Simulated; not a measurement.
Start from `BB1CC1` and change one atom or group to get `[AsH2]CB1CC1`.

PBE0-D4/def2-TZVP geometries, multiplicity 1. Each molecule was computed in one conformer, which needn't be the lowest.

Scalar relativity is left out up to krypton.

```csv
property,`BB1CC1`
HOMO energy (PBE0/def2-TZVPP) / eV,-7.36
HOMO energy (PBE/def2-TZVPP) / eV,-6.27
LUMO energy (PBE/def2-TZVPP) / eV,-2.40
LUMO energy (ωB97M-V/def2-TZVPP) / eV,0.36
LUMO energy (B3LYP/def2-TZVPP) / eV,-1.70
size of the dipole moment (B3LYP/def2-TZVPP) / D,1.07
```

(1) Give the same properties after the change, and the shifts. (Estimate.)

Answers

(1) The calculation gave: 
```tsv
property	`[AsH2]CB1CC1`	shift
HOMO energy (PBE0/def2-TZVPP) / eV	-6.91	0.45
HOMO energy (PBE/def2-TZVPP) / eV	-5.62	0.65
LUMO energy (PBE/def2-TZVPP) / eV	-1.56	0.84
LUMO energy (ωB97M-V/def2-TZVPP) / eV	1.25	0.89
LUMO energy (B3LYP/def2-TZVPP) / eV	-0.83	0.87
size of the dipole moment (B3LYP/def2-TZVPP) / D	0.70	-0.37
```

With PBE0 the HOMO rises by 0.45 eV and the LUMO rises by 0.86 eV, so the gap widens by about 0.41 eV. PBE moves the HOMO by 0.65 eV and ωB97M-V by 0.33 eV. Dipoles are sizes alone; their direction can turn.

B3LYP here is the variant with VWN-RPA as its local correlation; programs differ in this.

Positive LUMOs are unbound, so they and the gaps depend on the basis.

Wall-clock times of runs on species here (10 to 13 atoms): PBE0-D4/def2-TZVPP single point (2 runs), 2.3 to 3.7 s each on 2 threads, plus one NVIDIA H100 GPU for one of the runs; PBE0-D4/def2-TZVP vibrational analysis, 1.7 min on 2 threads. They ran on AMD EPYC 7B13 or AMD EPYC 7R13. The hosts and some GPUs were shared, and the program was a development build.
